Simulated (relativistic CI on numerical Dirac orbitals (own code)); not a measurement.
## One change at a time: Sg C

Base calculation: Dirac-Coulomb-Breit CI, separate exchange-only KLI orbitals for each configuration, model QED, unscaled Slater integrals.

Configurations in the expansion (outside the closed core 1s2): 2s²2p³, 2s2p⁴, 2p⁵, 2s²2p²3s, 2s²2p²3p, 2s²2p²3d, 2p⁴3s, 2p⁴3p, 2s2p³3s, 2p⁴3d, 2s2p³3p, 2s²2p²4s, 2s2p³3d, 2s²2p²4p, 2s²2p²4d, 2s²2p²4f. Levels of other configurations are missing.

Variants: (1) configuration mixing switched off; (2) one mean potential for all configurations. Shifts of the energy above 2s²2p³ ²P°3/2, in eV, for the lowest level and the first level of each name with at least 55 % of one term (blank where a level changes its place among those of its configuration and J or its character, or is not in the variant):

| Level | Base | Δ(1) | Δ(2) |
| --- | --- | --- | --- |
| 2s²2p³ ²P°3/2 | 0.0 | 0.0 | 0.0 |
| 2s²2p³ ⁴S°3/2 | 8203.2 | -3.0 | +0.2 |
| 2s²2p³ ²D°5/2 | 8218.3 | -3.0 | +0.2 |
| 2s²2p³ ²P°1/2 | 8321.6 | -1.6 | +0.2 |
| 2s2p⁴ ⁴P5/2 | 8827.2 | -2.4 | +0.6 |
| 2s2p⁴ ²S1/2 | 9012.8 | -1.9 | +0.5 |
| 2s2p⁴ ⁴P3/2 | 17100.1 | -3.7 | +0.6 |
| 2s2p⁴ ²D5/2 | 17139.4 | -3.5 | +0.6 |
| 2s2p⁴ ²D3/2 | 17275.6 | -3.1 | +0.6 |
| 2s2p⁴ ²P1/2 | 17276.9 | -3.1 | +0.6 |
| 2p⁵ ²P°3/2 | 17966.8 | -11.0 | +1.3 |
| 2s²2p²3s ⁴P3/2 | 25625.3 | -2.3 | -3.5 |
| 2s²2p²3s ²D5/2 | 25638.0 | -3.0 | -3.4 |
| 2s²2p²3s ²P1/2 | 25641.8 | -2.9 | -3.4 |
| 2s²2p²3s ²D3/2 | 25652.4 | -2.5 | -3.3 |
| 2p⁵ ²P°1/2 | 26247.0 | -4.4 | +1.0 |
| 2s²2p²3p ²F°7/2 | 28240.4 | -3.8 | -2.7 |
| 2s²2p²3p ²D°5/2 | 28291.7 | -3.6 | -2.5 |
| 2s²2p²3d ²G7/2 | 28401.6 | -4.0 | -3.6 |
| 2s²2p²3d ⁴D1/2 | 28406.3 | -4.0 | -3.9 |

At this charge energies of transitions that change n are usually good to better than 1 %, and those within a shell (Δn = 0) to a few per cent.

Ionisation energy from the two ground configurations alone: base 36046.4 eV. The NIST ASD value (theoretical) is 36100 eV.

LS names give the leading component of a level, which can be under half, so a name can repeat, a term be missing and a line seem to break the LS rules.

Timing: 3 timed runs behind this took 0.64 to 0.78 s of wall time each, on one thread (processor not recorded).
